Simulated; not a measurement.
Q: Calculated with a radial shooting solver on a logarithmic mesh with Libxc functionals: scalar-relativistic Kohn-Sham, PBEsol, spin-unpolarised, spherical densities, finite nucleus; Fermi nuclear charge, rms radius of each element as measured or else 0.836 A^(1/3) + 0.57 fm. Each species is in its NIST ground configuration. Rank Rf4+, Bh4+, Sg4+, Db4+, Hs4+ by Delta-SCF ionisation energy (eV), largest first.

A: Rf4+ 65.841, Hs4+ 50.444, Bh4+ 48.257, Sg4+ 46.038, Db4+ 43.787.

Run times: 10 timed runs behind this took 0.19 to 0.2 s of wall time each (median 0.2 s), on one thread (processor not recorded).
